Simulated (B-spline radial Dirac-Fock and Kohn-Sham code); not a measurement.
## Electron momentum distribution of Cf: Compton profiles

System: neutral californium in the configuration [Rn] 5f10 6d2 (not the ground configuration).

Input file task.json (cfg lists n, l and occupation; rrms is the nuclear radius in fm):

```json
{"items": [{
  "Z": 98,
  "q": 0,
  "cfg": [[1, 0, 2], [2, 0, 2], [2, 1, 6], [3, 0, 2], [3, 1, 6], [3, 2, 10], [4, 0, 2], [4, 1, 6], [4, 2, 10], [4, 3, 14], [5, 0, 2], [5, 1, 6], [5, 2, 10], [5, 3, 10], [6, 0, 2], [6, 1, 6], [6, 2, 2]],
  "A": 251,
  "rrms": 5.8435,
  "do": ["scatter"],
  "s": [0.0, 0.05, 0.06, 0.08, 0.1, 0.12, 0.15, 0.19, 0.24, 0.29, 0.36, 0.45, 0.56, 0.69, 0.85, 1.06, 1.31, 1.63, 2.01, 2.5, 3.09, 3.84, 4.75],
  "pz": [0, 0.1, 0.14, 0.21, 0.3, 0.43, 0.62, 0.9, 1.3, 1.9, 2.7, 3.9, 5.6, 8.1, 12.0, 17.0, 24.0, 35.0, 51.0, 73.0, 110.0],
  "hv_scatter": [1000, 2000, 10000, 17479.3, 30000, 50000, 100000, 500000]
}]}
```

Command: `python xray_run.py task.json out`

Calculated with a radial atomic solver, using the impulse approximation on configuration-average Dirac-Fock orbitals. pz is in atomic units of momentum; subshell profiles are per electron, for a selection of subshells; open shells are spread over both j values by their weights.

| pz | J total | J 2p1/2 | J 4d3/2 | J 4f7/2 | J 6d5/2 |
| --- | --- | --- | --- | --- | --- |
| 0 | 11.64 | 0.0115 | 0.0532 | 0.0426 | 0.837 |
| 0.14 | 11.61 | 0.0115 | 0.0532 | 0.0426 | 0.833 |
| 0.21 | 11.53 | 0.0115 | 0.0532 | 0.0426 | 0.811 |
| 0.3 | 11.29 | 0.0115 | 0.0532 | 0.0426 | 0.729 |
| 0.43 | 10.75 | 0.0115 | 0.0532 | 0.0426 | 0.540 |
| 0.62 | 9.865 | 0.0115 | 0.0532 | 0.0426 | 0.297 |
| 0.9 | 8.671 | 0.0115 | 0.0532 | 0.0426 | 0.116 |
| 1.3 | 7.295 | 0.0115 | 0.0531 | 0.0426 | 0.0316 |
| 1.9 | 6.017 | 0.0115 | 0.0531 | 0.0425 | 0.00483 |
| 2.7 | 4.861 | 0.0115 | 0.0529 | 0.0425 | 0.00171 |
| 3.9 | 3.359 | 0.0115 | 0.0514 | 0.0423 | 0.00133 |
| 5.6 | 2.253 | 0.0115 | 0.0451 | 0.0404 | 0.000323 |
| 8.1 | 1.573 | 0.0115 | 0.0281 | 0.0328 | 0.000117 |
| 12 | 0.8823 | 0.0113 | 0.00758 | 0.0171 | 5.62e-05 |
| 17 | 0.4721 | 0.0108 | 0.00227 | 0.00549 | 1.03e-05 |
| 24 | 0.2335 | 0.00943 | 0.00197 | 0.000997 | 8.31e-06 |
| 35 | 0.09639 | 0.00660 | 0.000720 | 7.99e-05 | 2.98e-06 |
| 51 | 0.03567 | 0.00323 | 0.000109 | 3.57e-06 | < 1e-6 |
| 73 | 0.01334 | 0.00111 | 1.08e-05 | < 1e-6 | < 1e-6 |
| 110 | 0.004295 | 0.000228 | < 1e-6 | < 1e-6 | < 1e-6 |

J(0) = 11.64. The 6p3/2 subshell gives the largest part, 14 %.

Mean momentum ⟨p⟩ by subshell (a.u.): 1s1/2 127, 2s1/2 44.8, 2p1/2 57.8, 2p3/2 44.5, 3s1/2 21.9, 3p1/2 26.1, 3p3/2 22.1, 3d3/2 26.5, 3d5/2 25.4, 4s1/2 11.8, 4p1/2 13.3, 4p3/2 11.7, 4d3/2 13.2, 4d5/2 12.7, 4f5/2 14.0, 4f7/2 13.8, 5s1/2 6.04, 5p1/2 6.51, 5p3/2 5.73, 5d3/2 5.87, 5d5/2 5.64, 5f5/2 4.49, 5f7/2 4.33, 6s1/2 2.49, 6p1/2 2.52, 6p3/2 2.04, 6d3/2 0.920, 6d5/2 0.860.
